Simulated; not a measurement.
**A geometry optimisation of CHGeMgS− with PBE0-D3(BJ)/def2-SVPD**

The starting geometry of this gas-phase singlet was optimised with GFN2-xTB.

```yaml
atoms:
  - { symbol: C, position_ang: [0.1717, -0.4773, -0.4486] }
  - { symbol: Ge, position_ang: [0.4061, -1.1169, 1.2555] }
  - { symbol: Mg, position_ang: [-0.2746, 1.1942, 1.5621] }
  - { symbol: S, position_ang: [-0.3196, 1.1133, -1.0338] }
  - { symbol: H, position_ang: [0.3452, -1.1298, -1.3159] }
```

Predict what becomes of its bonds when it is optimised with PBE0-D3(BJ)/def2-SVPD.

A new bond forms, giving a structure given below by its coordinates. Contacts that close: C1–Mg3 (2.65 → 2.42 Å).

The energy falls by 0.39 eV over 7 steps:

```json
{"step": "1", "E − E(last) (eV)": "0.391"}
{"step": "2", "E − E(last) (eV)": "0.021"}
{"step": "3", "E − E(last) (eV)": "0.007"}
{"step": "4", "E − E(last) (eV)": "0.001"}
{"step": "5", "E − E(last) (eV)": "0.000"}
{"step": "6", "E − E(last) (eV)": "0.000"}
{"step": "7", "E − E(last) (eV)": "0.000"}
```

Final geometry (Å):

| atom | x (Å) | y (Å) | z (Å) |
| --- | --- | --- | --- |
| C | 0.1500 | -0.3981 | -0.3737 |
| Ge | 0.4629 | -1.3057 | 1.2438 |
| Mg | -0.2837 | 1.2059 | 1.3853 |
| S | -0.3409 | 1.1882 | -1.0340 |
| H | 0.3404 | -1.1068 | -1.2021 |

Frequencies at the end are all real (lowest 137 cm⁻¹). Run with an electronic-structure code, 40 s on 2 threads of Intel(R) Xeon(R) Processor @ 2.50GHz (Skylake/Cascade Lake) (shared host).
